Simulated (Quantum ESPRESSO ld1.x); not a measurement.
Species: Fr31+. Configuration: [Kr] 4d10 4f10 (the NIST ground configuration).

Method: non-relativistic Kohn-Sham, LDA (Slater exchange, VWN5 correlation), spin-unpolarised, spherical densities, point nucleus; relativity is left out, which matters for an element this heavy; computed with ld1.x of Quantum ESPRESSO 7.5.

Energy parts (hartree):
total: -22006.1063
kinetic: 22000.9139
electron-nucleus: -50189.6326
Hartree: 6532.0290
exchange-correlation: -349.4166

Orbitals (lengths in bohr, moments of r in powers of bohr; <r^-3> diverges for s and p1/2; r(90%) holds 90 % of the orbital's charge):
orbital,occ.,eigenvalue (hartree),<r^-3>,<r^4>,r(90%)
1s,2,-3319.8612,-,4.115e-07,0.0309
2s,2,-598.0158,-,0.00006496,0.112
2p,6,-578.7600,23620,0.00004038,0.0992
3s,2,-173.5435,-,0.002106,0.265
3p,6,-164.2595,5302,0.001835,0.257
3d,10,-146.9014,957.8,0.001184,0.231
4s,2,-66.0773,-,0.03791,0.543
4p,6,-61.8598,1430,0.03861,0.547
4d,10,-54.0569,239.7,0.03891,0.551
4f,10,-43.4965,61.96,0.03518,0.541

The highest occupied level is 4f at -1183.6 eV. The density falls to 0.001 e/bohr^3 at r = 1.14 bohr. Virial ratio -V/T = 2.00024. For comparison, the ionisation energy in NIST's Atomic Spectra Database is 1180 eV (theoretical). In exact Kohn-Sham theory the highest level is minus the ionisation energy, but local and semilocal functionals leave it too shallow, through self-interaction and a potential that decays too fast; potentials with the right tail come closer. Summed over all electrons, <r^2> = 4.971 bohr^2, which gives a Langevin (diamagnetic) susceptibility term of -3.94 x 10^-6 cm^3/mol.

Beside tabulated values, note that spin-unpolarised runs miss the spin-polarisation part of the exchange energy of open shells.

The run behind this took 1.2 s of wall time on one thread (processor not recorded).
